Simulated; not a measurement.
Results of a calculation; reference values are marked as such.
Species: Np33+. Configuration: [Kr] 4d10 4f14.

Code: a radial shooting solver on a logarithmic mesh with Libxc functionals. Model: scalar-relativistic Kohn-Sham, PBE, spin-unpolarised, spherical densities, point nucleus.

Energy parts (eV):
total: -768782.58
kinetic: 911750.74
electron-nucleus: -1890169.65
Hartree: 221684.23
exchange-correlation: -12047.90

Orbitals (lengths in bohr, moments of r in powers of bohr; r(90%) holds 90 % of the orbital's charge):
| orbital | occ. | eigenvalue (eV) | r(90%) | <r^4> |
|---|---|---|---|---|
| 1s | 2 | -120260.3 | 0.0249 | 1.840e-07 |
| 2s | 2 | -23397.01 | 0.0880 | 0.00002504 |
| 2p | 6 | -19524.03 | 0.0862 | 0.00002310 |
| 3s | 2 | -6655.079 | 0.213 | 0.0008781 |
| 3p | 6 | -5582.211 | 0.224 | 0.001056 |
| 3d | 10 | -4674.851 | 0.210 | 0.0008124 |
| 4s | 2 | -2403.248 | 0.444 | 0.01695 |
| 4p | 6 | -2048.348 | 0.481 | 0.02310 |
| 4d | 10 | -1700.005 | 0.505 | 0.02747 |
| 4f | 14 | -1335.997 | 0.506 | 0.02692 |

The highest occupied level is 4f at -1336.0 eV. For comparison, the ionisation energy in NIST's Atomic Spectra Database is 1280 eV (theoretical). In exact Kohn-Sham theory the highest level is minus the ionisation energy; the functional's error, spin-orbit coupling or QED terms that a run lacks, the filling of open shells and the uncertainty of a tabulated value can all part the two.

Beside tabulated values, note that scalar-relativistic runs lack spin-orbit coupling.

Timing: the run behind this took 0.12 s on one thread (processor not recorded).
